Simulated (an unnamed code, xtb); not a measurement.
## Ranking isomers of C4H8N2Si2

5 gas-phase structures of C4H8N2Si2, from a drawn sample of its isomers (lower ones may exist). Each was relaxed with GFN2-xTB; where two conformers were screened, the lower at r2SCAN-D4/def2-SVP//GFN2-xTB is listed:

A. `C=C[C@@H]1[SiH2]N[Si@H]1C#N`, a singlet
B. `CC1=C[SiH2]N[Si@@H]1C#N`, a singlet
C. `N#C[C@H]1C=C1N([SiH3])[SiH3]`, a singlet
D. `C[SiH2]C([SiH3])(C#N)C#N`, a singlet
E. `C=C1C[SiH2]N[Si@@H]1C#N`, a singlet

Q: Make a reasoned guess at their ranking by r2SCAN-D4/def2-SVP//GFN2-xTB single-point energy.

A: Calculated order at r2SCAN-D4/def2-SVP//GFN2-xTB: B (0.0), E (18.5), A (70.7), D (196.5), C (307.5) kJ/mol.

Energies above the lowest of each column, in kJ/mol; the last columns are at r2SCAN-D4/def2-SVP geometries and were run for some of them only (a dash: not run or not comparable):

```csv
structure,GFN2-xTB,HF/STO-3G,r2SCAN-D4/def2-SVP//GFN2-xTB,r2SCAN-D4/def2-SVP,CCSD(T)/def2-SVP + ΔMP2/def2-TZVPP
B,0.0,0.0,0.0,0.0,0.0
E,7.6,19.3,18.5,19.6,18.6
A,70.7,115.4,70.7,64.1,61.9
D,98.4,146.3,196.5,–,–
C,50.5,373.6,307.5,–,–
```

Every level run on B puts it lowest or level with the lowest. Flexible structures stand in one conformer each, not always the lowest. Frequencies (GFN2-xTB) were run for A, B, E alone. ΔMP2 is the change of the MP2 energy from the smaller to the larger basis.

Over these structures GFN2-xTB departs from r2SCAN-D4/def2-SVP//GFN2-xTB by 83.5 kJ/mol on average once a common shift is removed. The r2SCAN-D4/def2-SVP//GFN2-xTB energy: about 3 s on a shared host (unnamed code, xtb 6.7.1).

Hardware used for the timed runs behind this: 4 threads of Arm Neoverse V1. The machines were shared with other jobs. The unnamed code was a development build.
